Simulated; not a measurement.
Isomers of H4OSeSi, B3LYP-D3(BJ)/def2-TZVP minima; one conformer of each, the lowest of an xTB search, which can miss the lowest at this level.

A: O[Se][SiH3]

B: [SeH][SiH2]O

C: [SiH3]O[SeH]

Run with an electronic-structure code. Values without a source in brackets are computed.

Put the candidates in order of electronic energy, lowest first, for B97M-V/def2-TZVPP.

B (0.000 eV), C (1.842 eV), A (2.169 eV)
